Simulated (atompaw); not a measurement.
**Pseudopotential generation for zirconium (Zr): PAW (atompaw), PBE, scalar-relativistic.**

atompaw 4.2.0.5 input, output lines left out:

```
Zr 40
GGA-PBE scalarrelativistic loggrid 1500 logderivrange -6 5 276
5 5 4 0 0 0
5 0 1.5
5 1 0
4 2 2.5
0 0 0
c
c
c
v
v
c
c
v
v
c
v
3
3.00 2.35 2.25 2.00
n
n
y
2.5
n
y
0.25
n
custom rrkj vanderbiltortho besselshape
4 0 troulliermartins
1.30
1.80
1.75
1.95
3.00
3.00
3.00
```

**Question.** Is a potential produced?

**Answer.** No. atompaw 4.2.0.5 stopped with "atompaw: The overlap operator has at least one negative eigenvalue!": the overlap operator built from these waves and projectors is not positive definite.

Time and hardware: the atompaw run behind this lasted 6.9 s of wall time on one thread (processor not recorded).
